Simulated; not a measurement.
Polarisabilities and homonuclear dispersion coefficients (atomic units). Method: non-relativistic Kohn-Sham, LDA (Slater exchange, Perdew-Wang correlation), spin-unpolarised, spherical densities, point nucleus; computed with a radial shooting solver on a logarithmic mesh with Libxc functionals. Response by self-consistent Sternheimer equations with the Hartree and adiabatic LDA kernel. For heavy and open-shell atoms this level of theory can miss by tens of per cent. "Uncoupled" leaves out the induced potential. Quadrupole and octupole values are given only where no p, d or f shell is open. The Sternheimer factor gamma scales a distant field gradient at the nucleus by 1 - gamma.

[
 {"species": "Sn", "configuration": "[Kr] 4d10 5s2 5p2", "alpha1 (bohr^3)": "63.45", "alpha1, uncoupled": "97.37", "alpha2 (bohr^5)": "-", "alpha3 (bohr^7)": "-", "C6": "703.0", "C8": "-", "Sternheimer gamma": "-", "recommended alpha1": "53 +/- 6"},
 {"species": "Sn+", "configuration": "[Kr] 4d10 5s2 5p1", "alpha1 (bohr^3)": "28.24", "alpha1, uncoupled": "49.43", "alpha2 (bohr^5)": "-", "alpha3 (bohr^7)": "-", "C6": "219.9", "C8": "-", "Sternheimer gamma": "-", "recommended alpha1": "-"},
 {"species": "Sn2+", "configuration": "[Kr] 4d10 5s2", "alpha1 (bohr^3)": "16.55", "alpha1, uncoupled": "32.05", "alpha2 (bohr^5)": "65.09", "alpha3 (bohr^7)": "478.6", "C6": "92.87", "C8": "2196", "Sternheimer gamma": "-15.8", "recommended alpha1": "-"},
 {"species": "Sn3+", "configuration": "[Kr] 4d10 5s1", "alpha1 (bohr^3)": "9.548", "alpha1, uncoupled": "15.21", "alpha2 (bohr^5)": "26.14", "alpha3 (bohr^7)": "155.2", "C6": "37.67", "C8": "629.8", "Sternheimer gamma": "-17.9", "recommended alpha1": "-"},
 {"species": "Sn4+", "configuration": "[Kr] 4d10", "alpha1 (bohr^3)": "2.323", "alpha1, uncoupled": "3.431", "alpha2 (bohr^5)": "4.781", "alpha3 (bohr^7)": "14.79", "C6": "8.917", "C8": "85.86", "Sternheimer gamma": "-19.3", "recommended alpha1": "-"},
 {"species": "Sn5+", "configuration": "[Kr] 4d9", "alpha1 (bohr^3)": "1.815", "alpha1, uncoupled": "2.675", "alpha2 (bohr^5)": "-", "alpha3 (bohr^7)": "-", "C6": "6.238", "C8": "-", "Sternheimer gamma": "-", "recommended alpha1": "-"},
 {"species": "Sn6+", "configuration": "[Kr] 4d8", "alpha1 (bohr^3)": "1.464", "alpha1, uncoupled": "2.162", "alpha2 (bohr^5)": "-", "alpha3 (bohr^7)": "-", "C6": "4.515", "C8": "-", "Sternheimer gamma": "-", "recommended alpha1": "-"}
]

Recommended values: Schwerdtfeger and Nagle, table of static dipole polarisabilities (2023 update), measured or computed.

Beside tabulated values, note that relativity, absent from the non-relativistic runs, is large for the heavy elements, and spin-unpolarised runs miss the spin-polarisation part of the exchange energy of open shells.

Run times: 7 timed runs behind this needed 0.42 to 3.1 s of wall time each (median 0.46 s), on one thread (processor not recorded).
